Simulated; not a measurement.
Program: an electronic-structure code. Geometries: PBE0-D4/def2-TZVP. ΔE: electronic, gas phase. CCSD(T)/CBS adds triple-zeta CCSD(T) − MP2 to the extrapolated MP2 energy (def2 sets, frozen cores). DFT in def2-TZVPP. Each species was taken in one conformer, which may not be the lowest.

Consider the redistribution: `N[Si]([SiH3])(Cl)O[SiH3]` + `CC#CS[SiH3]` → `[SiH3]C#CS[SiH3]` + `CO[Si](N)([SiH3])Cl`.

```
                   species  ωB97X-V energy (Eh)
`N[Si]([SiH3])(Cl)O[SiH3]`          -1463.49977
             `CC#CS[SiH3]`           -805.48700
        `[SiH3]C#CS[SiH3]`          -1056.83397
     `CO[Si](N)([SiH3])Cl`          -1212.10217
```

(1) Work out ΔE.

Largest T1 diagnostic among the species: 0.013.

Results:

(1) ΔE = (-1056.83397) + (-1212.10217) − (-1463.49977) − (-805.48700) = 0.05063 Eh = +132.9 kJ/mol. CCSD(T)/CBS gives +134.7 kJ/mol.

In def2-TZVPP, CCSD(T) changes the Hartree–Fock value by −12.4 kJ/mol (the triples alone add −3.5 kJ/mol) and MP2 changes it by −7.6 kJ/mol. From PBE to PBE0 (25 % exact exchange), in def2-TZVPP and without D4, ΔE moves by +7.6 kJ/mol.

Wall times of runs on species here: CCSD(T)/def2-TZVPP single point (4 runs), 7 s to 2.6 min each. They ran on 2 to 4 threads of various AMD EPYC and Arm Neoverse processors, plus one NVIDIA H100 GPU for 2 of the runs. Shared hosts and GPUs; development build.
